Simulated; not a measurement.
`N[SiH2][CH2][GeH3]`, charge 0, multiplicity 1.

Task: Give a relaxed structure at PBE0-D4/def2-TZVP. (An estimate is asked.)

Result: the program gave:
Z-matrix (Å, degrees):
```
Si
C 1 1.872
N 1 1.718 2 115.9
H 1 1.489 2 108.9 3 120.9
H 1 1.488 2 107.6 3 -119.6
Ge 2 1.957 1 113.2 3 48.6
H 2 1.095 1 109.2 3 169.5
H 2 1.094 1 110.6 3 -72.7
H 3 1.006 1 121.3 2 -77.1
H 3 1.006 1 121.5 2 73.7
H 6 1.540 2 111.1 1 165.3
H 6 1.539 2 110.2 1 -74.3
H 6 1.541 2 110.1 1 45.1
```
This is one stationary point; other conformers may exist.

Wall time of a run on this molecule (13 atoms): PBE0-D4/def2-TZVP relaxation, 55 s. It ran on 4 threads of Arm Neoverse V2. The host was shared, and the program was a development build.
